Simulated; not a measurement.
Charge is removed step by step from the 6d down level of neutral moscovium, starting from [Rn] 5f14 6d(up 5, down 5) 7s2 7p3. All-electron calculation, scalar-relativistic Kohn-Sham, SCAN, spin-polarised, spherical densities, finite nucleus; open shells are filled with parallel spins first (spin-orbit coupling, left out, can overturn this in heavy ions); meta-GGA in the generalised Kohn-Sham scheme; Fermi nuclear charge, rms radius 6.1 fm (estimated from 0.836 A^(1/3) + 0.57 fm). Program: a radial shooting solver on a logarithmic mesh with Libxc functionals.

| removed (e) | E - E(0) (eV) | eigenvalue (eV) | E minus straight line (eV) |
|---|---|---|---|
| 0 | 0.000 | -21.830 | 0.000 |
| 0.1 | 2.231 | -22.810 | -0.465 |
| 0.2 | 4.561 | -23.807 | -0.831 |
| 0.3 | 6.991 | -24.822 | -1.097 |
| 0.4 | 9.523 | -25.854 | -1.260 |
| 0.5 | 12.160 | -26.902 | -1.319 |
| 0.6 | 14.901 | -27.967 | -1.273 |
| 0.7 | 17.750 | -29.048 | -1.120 |
| 0.8 | 20.707 | -30.146 | -0.859 |
| 0.9 | 23.777 | -31.260 | -0.485 |
| 1 | 26.958 | -32.392 | 0.000 |

Removing the whole electron costs 26.958 eV by Delta-SCF, against 21.830 eV from minus the eigenvalue at the starting occupation. Slater's transition state (half an electron removed) gives 26.902 eV. Integrating minus the eigenvalue over the occupation (Janak's theorem) gives 26.971 eV. In this scalar-relativistic scheme the density is built from large components alone, so the theorem holds only approximately. The mean slope of the eigenvalue, de/dn, is 10.6 eV per electron.

Timing: 11 timed runs behind this needed 0.38 to 0.45 s of wall time each (median 0.4 s), on one thread (processor not recorded).
